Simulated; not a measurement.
Isoelectronic series with 35 electrons, all held in the configuration [Ar] 3d10 4s2 4p5, which need not be the ground one along the series. Method: Dirac Kohn-Sham, LDA (Slater exchange, Perdew-Wang correlation), spin-unpolarised, spherical densities, finite nucleus; open shells fill j = l - 1/2 first; Fermi nuclear charge, rms radius of each element as measured or else 0.836 A^(1/3) + 0.57 fm; computed with a radial shooting solver on a logarithmic mesh with Libxc functionals. Total energies (hartree) and orbital eigenvalues (hartree):

Ac54+: E (hartree) -23520.2887; 4p3/2 -121.4739; 4p1/2 -131.0179; 4s1/2 -136.0494
Th55+: E (hartree) -24157.3532; 4p3/2 -125.5656; 4p1/2 -135.7084; 4s1/2 -140.8462
Pa56+: E (hartree) -24806.6398; 4p3/2 -129.7269; 4p1/2 -140.5008; 4s1/2 -145.7494
U57+: E (hartree) -25466.6182; 4p3/2 -133.9585; 4p1/2 -145.3962; 4s1/2 -150.7518
Np58+: E (hartree) -26139.7186; 4p3/2 -138.2600; 4p1/2 -150.3972; 4s1/2 -155.8667
Pu59+: E (hartree) -26823.6629; 4p3/2 -142.6324; 4p1/2 -155.5049; 4s1/2 -161.0826
Am60+: E (hartree) -27520.6947; 4p3/2 -147.0752; 4p1/2 -160.7220; 4s1/2 -166.4123
Cm61+: E (hartree) -28231.0270; 4p3/2 -151.5887; 4p1/2 -166.0507; 4s1/2 -171.8577
Bk62+: E (hartree) -28953.7659; 4p3/2 -156.1736; 4p1/2 -171.4928; 4s1/2 -177.4146
Cf63+: E (hartree) -29689.5060; 4p3/2 -160.8298; 4p1/2 -177.0508; 4s1/2 -183.0869

Run times: 10 timed runs behind this took 0.11 s of wall time each, on one thread (processor not recorded).
